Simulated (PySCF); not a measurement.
**Si 2p3/2 core levels and what the atom is bonded to**

Gas-phase molecules, one conformer each, relaxed by PBE0-D3(BJ)/def2-SVP with no frequency check. Core levels by delta-SCF with SCAN, pcX-2 on the ionised atom and pcseg-1 elsewhere, spin-free X2C (2p3/2 is the spin-free 2p value less a third of a first-order spin-orbit splitting); energies from the vacuum level.

```json
{"structure (SMILES)": "C[SiH]([GeH3])B[SiH3]", "Si bonded to": "1 B + 1 C + 1 Ge + 1 H", "mean electronegativity of these (Pauling)": "2.20", "Si 2p3/2 (eV)": "106.03"}
{"structure (SMILES)": "[SiH3]P[SiH]([SiH3])Cl", "Si bonded to": "1 Cl + 1 P + 1 Si + 1 H", "mean electronegativity of these (Pauling)": "2.36", "Si 2p3/2 (eV)": "107.40"}
{"structure (SMILES)": "C[SiH](C)O[SiH3]", "Si bonded to": "2 C + 1 O + 1 H", "mean electronegativity of these (Pauling)": "2.68", "Si 2p3/2 (eV)": "106.92"}
{"structure (SMILES)": "C[Si](O)(Cl)B[SiH3]", "Si bonded to": "1 B + 1 C + 1 Cl + 1 O", "mean electronegativity of these (Pauling)": "2.80", "Si 2p3/2 (eV)": "107.70"}
{"structure (SMILES)": "[SiH3]O[Si](Cl)(Cl)[GeH3]", "Si bonded to": "2 Cl + 1 Ge + 1 O", "mean electronegativity of these (Pauling)": "2.94", "Si 2p3/2 (eV)": "108.79"}
{"structure (SMILES)": "O[Si](O)(Cl)P[SiH3]", "Si bonded to": "1 Cl + 2 O + 1 P", "mean electronegativity of these (Pauling)": "3.06", "Si 2p3/2 (eV)": "108.49"}
{"structure (SMILES)": "C[Si](F)(N[SiH3])N[SiH3]", "Si bonded to": "1 C + 1 F + 2 N", "mean electronegativity of these (Pauling)": "3.15", "Si 2p3/2 (eV)": "?"}
{"structure (SMILES)": "C[Si](F)(Cl)OP(=O)(O)O", "Si bonded to": "1 C + 1 Cl + 1 F + 1 O", "mean electronegativity of these (Pauling)": "3.28", "Si 2p3/2 (eV)": "109.44"}
{"structure (SMILES)": "O[Si](F)(F)[SiH3]", "Si bonded to": "2 F + 1 O + 1 Si", "mean electronegativity of these (Pauling)": "3.32", "Si 2p3/2 (eV)": "109.12"}
```

Fit a straight line to the complete rows and predict the core level of Si in C[Si](F)(N[SiH3])N[SiH3], bonded to 1 C + 1 F + 2 N.

E = 100.373 + 2.69·χ (8 points, rms 0.41 eV, correlation 0.926). At 3.15 this gives 108.85 eV; the calculation itself gave 107.71 eV, so the fit is off by 1.14.

For scale, for C[Si](F)(N[SiH3])N[SiH3]: the job took 63 s on 1 thread of Arm Neoverse V1 (aarch64), shared host, peak memory 0.73 GiB, launched as `OMP_NUM_THREADS=1 python cluster_run.py task.json out`.
